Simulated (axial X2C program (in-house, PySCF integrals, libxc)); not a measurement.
**Spin–orbit effects down a group: molecules with P, PBE0**

Calculated with an in-house all-electron X2C program for linear molecules (integrals from PySCF), spin-free (one-electron X2C) or two-component (2c: spin–orbit coupling with atomic mean-field Coulomb and Gaunt terms, which also bring small scalar terms), in Dyall basis sets with cores contracted in-house; open shells are unrestricted.

Basis sets: Ba dyall-cv3z, Mg dyall-cv3z, P dyall-v3z, Ra dyall-cv3z.

```
molecule   spin-free state  Re (Å)  ωe (cm⁻¹)  De (eV)  2c state  Re 2c (Å)  ωe 2c (cm⁻¹)  De 2c (eV)
     MgP  M_S = 3/2, Λ = 0   2.534      309.9     0.84   Ω = 3/2      2.534         309.7        0.84
     BaP  M_S = 1/2, Λ = 0   2.518      358.9     2.04   Ω = 1/2      2.518         359.1        2.05
     RaP  M_S = 1/2, Λ = 1   2.826      261.8     1.31   Ω = 3/2      2.817         265.3        1.36
```

**Question.** Work out the shifts from the spin-free to the two-component result.

**Answer.** 

```csv
molecule,2c state,ΔRe (Å),Δωe (cm⁻¹),ΔDe (eV)
MgP,Ω = 3/2,0.000,-0.2,0.00
BaP,Ω = 1/2,0.000,0.2,0.01
RaP,Ω = 3/2,-0.009,3.5,0.05
```

Shifts of one unit in the last digit are rounding.

Each entry is the lowest single determinant of a limited PBE0 search at one distance. De goes to single-determinant-based atoms at the same level (for ions the charge split of lowest energy) and is withheld (n/a) where an atom does not fit its ground term or J level. Main or longest-lived isotopes. One determinant is a doubtful description, or other states lie close, for MgP, BaP, RaP; these need not be ground states, and all values refer to the states named. With several unpaired electrons the Ω given is that of one determinant, not necessarily of the lowest component. The functionals have no current term, which raises determinants with orbital currents.

Run times: 6 timed runs behind this (inputs of 2 atoms) took 1.8 to 15 s of wall time each (median 6.8 s), on one thread of Arm Neoverse V2 or Intel Xeon Platinum 8581C (Emerald Rapids). The hosts were shared with other jobs, which can slow a run.
